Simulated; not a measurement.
All-electron atom: At- in [Rn]. All-electron calculation, scalar-relativistic Kohn-Sham, LDA (Slater exchange, VWN5 correlation), spin-unpolarised, spherical densities, finite nucleus; Fermi nuclear charge, rms radius 5.5391 fm; Watson sphere of charge +1 and radius 2.82 bohr. Program: a radial shooting solver on a logarithmic mesh with Libxc functionals.

Unscreened Slater integrals over Kohn-Sham orbitals (cm^-1).

\begin{tabular}{lr}
integral & value \\ \hline
F0(6p,6p) & 74736 \\
F2(6p,6p) & 39963 \\
F0(6p,6s) & 84300 \\
G1(6p,6s) & 50207 \\
F0(6p,5d) & 93499 \\
F2(6p,5d) & 27621 \\
G1(6p,5d) & 9442.7 \\
G3(6p,5d) & 8214.0 \\
F0(6p,5p) & 95550 \\
F2(6p,5p) & 21458 \\
G0(6p,5p) & 3443.5 \\
G2(6p,5p) & 4655.9 \\
F0(6s,6s) & 100250 \\
F0(6s,5d) & 119520 \\
G2(6s,5d) & 22812 \\
F0(6s,5p) & 123810 \\
G1(6s,5p) & 9507.3 \\
F0(5d,5d) & 175670 \\
F2(5d,5d) & 92291 \\
F4(5d,5d) & 62037 \\
F0(5d,5p) & 193850 \\
F2(5d,5p) & 99194 \\
G1(5d,5p) & 122000 \\
G3(5d,5p) & 76269 \\
F0(5p,5p) & 220300 \\
F2(5p,5p) & 118820 \\
\end{tabular}

Time and hardware: the calculation behind this took 0.19 s (wall time) on one thread (processor not recorded).
